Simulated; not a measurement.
CoF(CO)4 (CoC4O4F). Total charge 0; triplet. Geometry r2SCAN-D4/def2-SVP; atoms count from 1.

```xyz
10

Co   -0.007   -0.044   -0.068
F    -0.166   -1.090   -1.674
C    -0.524    1.697    0.286
O    -0.840    2.773    0.513
C     0.710   -0.487    1.580
O     1.152   -0.753    2.601
C    -1.785   -0.997    0.020
O    -2.704   -1.634   -0.181
C     1.672    0.267   -1.145
O     2.492    0.266   -1.932
```

At PBE0-D4/def2-TZVP a singlet of charge 0 lies 0.16 eV below the triplet, each at its own geometry.

(1) Estimate the Mulliken populations from the PBE0/def2-TZVP orbitals of the program.

(2) Where does the spin sit?

(3) And the Mayer bond orders between heavy atoms (over 0.3)?

Results:

(1) 
```tsv
atom	charge (e)	spin (α − β)	d electrons
Co1	0.28	1.88	7.69
F2	-0.51	0.10	–
C3	-0.02	0.02	–
O4	-0.03	-0.05	–
C5	-0.02	0.02	–
O6	-0.03	-0.05	–
C7	0.17	0.06	–
O8	0.00	-0.02	–
C9	0.17	0.06	–
O10	0.00	-0.02	–
```
Mulliken values depend strongly on the basis.

(2) Summed by element: Co 1.88, F 0.10, C 0.15, O -0.13, of 2 unpaired in all. Largest on single atoms: Co1 1.88, F2 0.10, C9 0.06.

(3) Co1–F2 0.58 (1.92 Å); Co1–C3 0.83 (1.85 Å); Co1–C5 0.83 (1.85 Å); Co1–C7 0.60 (2.02 Å); Co1–C9 0.60 (2.02 Å); C3–O4 2.34 (1.14 Å); C5–O6 2.34 (1.14 Å); C7–O8 2.43 (1.14 Å); C9–O10 2.43 (1.14 Å).
